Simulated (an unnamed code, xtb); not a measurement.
# Relative energy of two isomers of C4H7Br

Structure I is `C/C=C(/C)Br`, a singlet and structure II is `CC(C)=CBr`, a singlet. Both are isolated molecules in the gas phase, relaxed with BLYP-D3(BJ)/def2-SVP.

I (Å):

```yaml
atoms:
  - { symbol: C, position_ang: [-0.7573, -1.9136, -1.5366] }
  - { symbol: C, position_ang: [-0.7254, -0.5733, -0.8575] }
  - { symbol: C, position_ang: [-0.5365, -0.2882, 0.4463] }
  - { symbol: C, position_ang: [-0.5155, 1.0827, 1.0667] }
  - { symbol: Br, position_ang: [-0.2525, -1.7128, 1.7477] }
  - { symbol: H, position_ang: [-0.5962, -2.7409, -0.8216] }
  - { symbol: H, position_ang: [0.0227, -1.9744, -2.3260] }
  - { symbol: H, position_ang: [-1.7319, -2.0744, -2.0461] }
  - { symbol: H, position_ang: [-0.8765, 0.3092, -1.5057] }
  - { symbol: H, position_ang: [-1.3031, 1.1846, 1.8418] }
  - { symbol: H, position_ang: [-0.6810, 1.8562, 0.2903] }
  - { symbol: H, position_ang: [0.4556, 1.2829, 1.5649] }
```

II (Å):

```yaml
atoms:
  - { symbol: C, position_ang: [-0.4003, -1.8025, -0.7244] }
  - { symbol: C, position_ang: [-0.5463, -0.3540, -0.2959] }
  - { symbol: C, position_ang: [-1.3229, -0.1147, 0.9765] }
  - { symbol: C, position_ang: [0.0113, 0.6131, -1.0549] }
  - { symbol: Br, position_ang: [-0.0637, 2.4974, -0.6799] }
  - { symbol: H, position_ang: [0.1081, -2.3951, 0.0668] }
  - { symbol: H, position_ang: [0.1773, -1.9100, -1.6623] }
  - { symbol: H, position_ang: [-1.3984, -2.2682, -0.8756] }
  - { symbol: H, position_ang: [-2.3508, -0.5274, 0.8861] }
  - { symbol: H, position_ang: [-1.3950, 0.9582, 1.2283] }
  - { symbol: H, position_ang: [-0.8449, -0.6466, 1.8273] }
  - { symbol: H, position_ang: [0.5711, 0.4056, -1.9762] }
```

Energies in hartree; the thermal terms are from BLYP-D3(BJ)/def2-SVP harmonic frequencies (ideal gas, rigid rotor, one conformer each, 400 K, 1 atm) and include the zero-point energy:

|  | I | II |
| --- | --- | --- |
| E, CCSD(T)/def2-SVP | −2728.380566 | −2728.379340 |
| E, MP2/def2-SVP | −2728.306455 | −2728.304822 |
| E, MP2/def2-TZVPP | −2728.957427 | −2728.955947 |
| zero-point energy | 0.094946 | 0.094994 |
| H(400 K) − E | 0.107057 | 0.107080 |
| G(400 K) − E | 0.049580 | 0.049668 |

Question: Correct the CCSD(T) difference for the basis set by the MP2 change, then work out ΔE, ΔE₀, ΔH and ΔG for I → II in kJ/mol (1 Eh = 2625.50 kJ/mol) and the equilibrium ratio [II]/[I].

Answer: 1. Differences II − I: CCSD(T) +0.001226, MP2 in the small set +0.001633, MP2 in the large set +0.001480 Eh.
2. ΔE = +0.001226 + (+0.001480 − (+0.001633)) = +0.001073 Eh = +2.82 kJ/mol.
3. ΔE₀ = ΔE + ΔZPE = +0.001073 + (+0.000048) Eh = +2.94 kJ/mol.
4. ΔH = ΔE + (+0.000023) Eh = +2.88 kJ/mol.
5. ΔG = ΔE + (+0.000088) Eh = +3.05 kJ/mol, so ΔS = (ΔH − ΔG)/T = −0.4 J/(mol K).
6. kT = 1.2667 mEh, so K = [II]/[I] = exp(−ΔG/kT) = exp(−0.92) ≈ 0.4.

The two are too close for this level to say which is favoured. An error of 4 kJ/mol in ΔG would change K by a factor of 3.3. Mirror images and further conformers aren't counted.

As drawn, both hold the same kinds of bond in the same numbers.

Other levels gave ΔE = −2.0 (GFN2-xTB); −2.3 (HF/STO-3G, GFN2-xTB geometries); +4.9 (r2SCAN-D4/def2-SVP, GFN2-xTB geometries); +4.7 (BLYP-D3(BJ)/def2-SVP); +2.7 (HF/def2-SVP); +4.3 (MP2/def2-SVP); +3.2 (CCSD(T)/def2-SVP) kJ/mol. The correlated steps freeze 13 core orbitals; the filled d shell of Br is correlated, in a basis made for valence electrons. Programs: unnamed code, xtb 6.7.1.

Wall times with 12 atoms in the input: unnamed code (12 runs), 0.65 s to 3.3 min each. They ran on 2 threads of Intel Xeon at 2.5 GHz (Skylake/Cascade Lake). The times give a sense of scale. The hosts were shared with other jobs. The unnamed code was a development build.
